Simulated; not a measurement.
The numbers below are computed, except where a source is named.
Polarisability of neutral actinium, [Rn] 6d1 7s2, at imaginary frequency. Level of theory: scalar-relativistic Kohn-Sham, LDA (Slater exchange, VWN5 correlation), spin-unpolarised, spherical densities, finite nucleus; Fermi nuclear charge, rms radius 5.6697 fm (a radial shooting solver on a logarithmic mesh with Libxc functionals). Response by self-consistent Sternheimer equations with the Hartree and adiabatic LDA kernel, the relativistic mass of each level held fixed and spin-orbit coupling left out.

w (hartree)  alpha1(iw) (bohr^3)
0.00266                    185.3
0.0143                     181.5
0.0360                     165.5
0.0697                     135.8
0.118                      98.37
0.186                      64.18
0.280                      39.93
0.413                      24.77
0.605                      15.46
0.892                      9.469
1.35                       5.490
2.12                       2.924
3.59                       1.373
6.94                      0.5007
17.5                      0.1128

Static values: alpha1 = 185.5 bohr^3 (27.49 angstrom^3; uncoupled 381.4). C6 = 3386, triple-dipole C9 = 433100 atomic units. One-pole (London) frequency 4 C6 / (3 alpha1^2) = 0.131 hartree, against 0.087 for minus the highest occupied eigenvalue. Recommended static value: 203 bohr^3 (Schwerdtfeger and Nagle, 2023 table).

Beside tabulated values, note that spin-unpolarised runs miss the spin-polarisation part of the exchange energy of open shells.

Time and hardware: the calculation behind this needed 1.3 s on one thread (processor not recorded).
